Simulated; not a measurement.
The numbers below are computed, except where a source is named.
Neutral oganesson, configuration [Rn] 5f14 6d9.5 7s2 7p6 7d0.5 (fractional occupations, a model configuration).

Level of theory: scalar-relativistic Kohn-Sham, PBE, spin-unpolarised, spherical densities, point nucleus (a radial shooting solver on a logarithmic mesh with Libxc functionals).

Energy parts (hartree):
| part | energy |
|---|---|
| total | -54492.3262 |
| kinetic | 79189.3984 |
| electron-nucleus | -151747.6596 |
| Hartree | 18827.2123 |
| exchange-correlation | -761.2773 |

Orbitals (lengths in bohr, moments of r in powers of bohr; r(90%) holds 90 % of the orbital's charge):
| orbital | occ. | eigenvalue (hartree) | <r^2> | r(90%) | <r> | <1/r> |
|---|---|---|---|---|---|---|
| 1s | 2 | -8307.946 | 0.0001118 | 0.0168 | 0.008641 | 229.9 |
| 2s | 2 | -1742.881 | 0.001619 | 0.0583 | 0.03654 | 53.72 |
| 2p | 6 | -1232.030 | 0.001859 | 0.0640 | 0.03877 | 33.77 |
| 3s | 2 | -473.1510 | 0.01075 | 0.143 | 0.09658 | 18.52 |
| 3p | 6 | -338.3752 | 0.01391 | 0.164 | 0.1093 | 13.26 |
| 3d | 10 | -269.7900 | 0.01203 | 0.157 | 0.1015 | 11.78 |
| 4s | 2 | -139.5112 | 0.04811 | 0.295 | 0.2063 | 7.967 |
| 4p | 6 | -96.22090 | 0.06467 | 0.344 | 0.2386 | 6.066 |
| 4d | 10 | -70.20222 | 0.07003 | 0.363 | 0.2469 | 5.388 |
| 4f | 14 | -47.16406 | 0.06244 | 0.353 | 0.2331 | 5.006 |
| 5s | 2 | -38.80562 | 0.1821 | 0.567 | 0.4035 | 3.771 |
| 5p | 6 | -24.25592 | 0.2565 | 0.675 | 0.4782 | 2.937 |
| 5d | 10 | -14.57155 | 0.3240 | 0.768 | 0.5354 | 2.518 |
| 5f | 14 | -5.87065 | 0.4303 | 0.908 | 0.6112 | 2.113 |
| 6s | 2 | -8.51181 | 0.7027 | 1.11 | 0.7949 | 1.770 |
| 6p | 6 | -4.28700 | 1.112 | 1.41 | 0.9987 | 1.334 |
| 6d | 9.5 | -1.48542 | 1.883 | 1.87 | 1.291 | 1.006 |
| 7s | 2 | -1.18965 | 3.418 | 2.49 | 1.750 | 0.7473 |
| 7p | 6 | -0.36134 | 7.569 | 3.78 | 2.586 | 0.4884 |
| 7d | 0.5 | -0.01519 | 159.3 | 18.5 | 11.45 | 0.1162 |

The highest occupied level is 7d at -0.413 eV. The density falls to 0.001 e/bohr^3 at r = 4.67 bohr.

Timing: the run behind this took 0.29 s on one thread (processor not recorded).
